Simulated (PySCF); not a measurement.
An unknown gives this computed stick spectrum. Level of theory: PySCF, TDDFT B3LYP/def2-SVPD, vertical, gas phase, core orbitals frozen in the response. Geometries: GFN2-xTB, one conformer each.

```json
{"state": "S1", "E (eV)": "4.52", "f": "0.024", "main configurations (H = HOMO, L = LUMO)": "H→L (78%), H-1→L (16%)"}
{"state": "S2", "E (eV)": "4.77", "f": "0.044", "main configurations (H = HOMO, L = LUMO)": "H→L+1 (56%), H-1→L+1 (30%), H-1→L (12%)"}
{"state": "S3", "E (eV)": "4.90", "f": "0.050", "main configurations (H = HOMO, L = LUMO)": "H-1→L (68%), H→L (17%), H-1→L+1 (8%)"}
{"state": "S4", "E (eV)": "5.20", "f": "0.127", "main configurations (H = HOMO, L = LUMO)": "H-1→L+1 (56%), H→L+1 (34%)"}
{"state": "S5", "E (eV)": "5.92", "f": "0.0046", "main configurations (H = HOMO, L = LUMO)": "H-2→L (66%), H-3→L+1 (22%)"}
{"state": "S6", "E (eV)": "5.98", "f": "0.029", "main configurations (H = HOMO, L = LUMO)": "H→L+2 (94%)"}
{"state": "S7", "E (eV)": "6.15", "f": "0.050", "main configurations (H = HOMO, L = LUMO)": "H→L+3 (92%)"}
{"state": "S8", "E (eV)": "6.47", "f": "0.0090", "main configurations (H = HOMO, L = LUMO)": "H-2→L+1 (62%), H-3→L (25%)"}
```

Orbital energies (eV): HOMO-3 -8.26, HOMO-2 -7.94, HOMO-1 -7.14, HOMO -6.40, LUMO -1.08, LUMO+1 -0.86, LUMO+2 0.38.

Problem. Which candidate is it? All have the formula C6H8NP.
A. `CPC1=CC=CC=N1`
B. `Cc1nccpc1C`
C. `c1(ccpc(n1)C)C`
D. `n1ccpc(c1)CC`

Solution. A. Its S1, at 4.52 eV, is the highest among the candidates; the nearest of the others has S1 at 3.88 eV. S1 is HOMO→LUMO (78%), HOMO-1→LUMO (16%). Löwdin shares by element: HOMO phosphorus 46%, carbon 24% or more (atoms not listed hold the other 30%); LUMO carbon 47% or more, nitrogen 22% (atoms not listed hold the other 32%). At the same level the other candidates give, for their lowest levels:
- `Cc1ccpc(C)n1`: 3.66 eV (f 0.003); 4.17 eV (f 0.001); 4.61 eV (f 0.104); 4.89 eV (f 0.098); 5.40 eV (f 0.010); T1 3.02 eV; HOMO -6.63, LUMO -1.78 eV
- `Cc1nccpc1C`: 3.88 eV (f 0.006); 4.62 eV (f 0.043); 4.67 eV (f 0.000); 5.05 eV (f 0.009); 5.27 eV (f 0.047); T1 3.32 eV; HOMO -6.98, LUMO -1.99 eV
- `CCc1cnccp1`: 3.80 eV (f 0.007); 4.63 eV (f 0.001); 4.66 eV (f 0.037); 5.07 eV (f 0.008); 5.23 eV (f 0.050); T1 3.22 eV; HOMO -7.06, LUMO -2.15 eV

Shape of the structure used: `[CH3:1][PH:2][c:3]1[cH:4][cH:5][cH:6][cH:7][n:8]1`: C1–P2–C3–C4 -152°.
Triplets come from the Tamm–Dancoff approximation.

Timing: 4 timed runs behind this (TDDFT B3LYP/def2-SVPD; inputs of 16 atoms) took 45 s to 1.8 min of wall time each, on one thread of Arm Neoverse V1 (where recorded). Some hosts were shared, so the times are rough.
